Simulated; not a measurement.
Pulling on the Be1–Cl3 bond in BeClH (SMILES [BeH][Cl]) (multiplicity 1 held, fragments rigid). Energies count from the point at 1.806 Å.
Geometry at that point (charge 0, multiplicity 1):
```xyz
3

Be     0.0000     0.0000    -1.3353
H      0.0000     0.0000    -2.6579
Cl     0.0000     0.0000     0.4705
```

Restricted levels (R-, RO-) in cc, def2 and unpolarised 6-31G sets keep to the state of the molecule at rest. Unrestricted levels (U-) break spin symmetry where that is lower. Levels need not reach the same state.

Frozen-core correlation.

Codes used: the program.

### Question
One of these levels gives 4.643 eV for the energy at R = 5.779 Å. Which one is it?
(A) R-CCSD(T)/aug-cc-pV(D+d)Z
(B) U-MP2/aug-cc-pV(D+d)Z
(C) U-HF/aug-cc-pV(D+d)Z

### Answer
C, U-HF/aug-cc-pV(D+d)Z. The others give 5.763 (U-MP2/aug-cc-pV(D+d)Z), 0.668 (R-CCSD(T)/aug-cc-pV(D+d)Z). The R-CCSD(T) value is a failure of the method, not the bond's true energy: on a closed-shell reference the perturbative triples overshoot at this distance, so the curve turns over and ends far too low.

Doubts at one or more of the structures used: a spin-contaminated determinant (U-HF/aug-cc-pV(D+d)Z, U-MP2/aug-cc-pV(D+d)Z); other coupled-cluster roots lie near (R-CCSD(T)/aug-cc-pV(D+d)Z); T1 above 0.05 (R-CCSD(T)/aug-cc-pV(D+d)Z); a restricted determinant that unrestricted orbitals would lower (R-CCSD(T)/aug-cc-pV(D+d)Z).
